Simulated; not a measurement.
CH7AlP2, SMILES [CH3][Al]([PH2])[PH2].

The structure is a stationary point at ωB97X-D3(BJ)/def2-SVP. Other conformers were not sampled.

Two levels are set side by side: PBE/def2-SVPD and CAM-B3LYP/def2-SVPD. Energy differences of separate SCF runs at the same geometry; the states with an electron removed or added have multiplicity 2 and 2. Differences are taken from unrounded values.

```csv
quantity,PBE
vertical ionisation energy (eV),8.39
vertical singlet–triplet gap (eV),3.72
```

**Question.** These are the PBE values. What does CAM-B3LYP give? (An estimate is asked for; the answer gives what the named calculation found.)

**Answer.** 
```json
[
 {"quantity": "vertical ionisation energy (eV)", "CAM-B3LYP": "8.78", "PBE minus CAM-B3LYP": "-0.39"},
 {"quantity": "vertical singlet–triplet gap (eV)", "CAM-B3LYP": "4.28", "PBE minus CAM-B3LYP": "-0.56"}
]
```
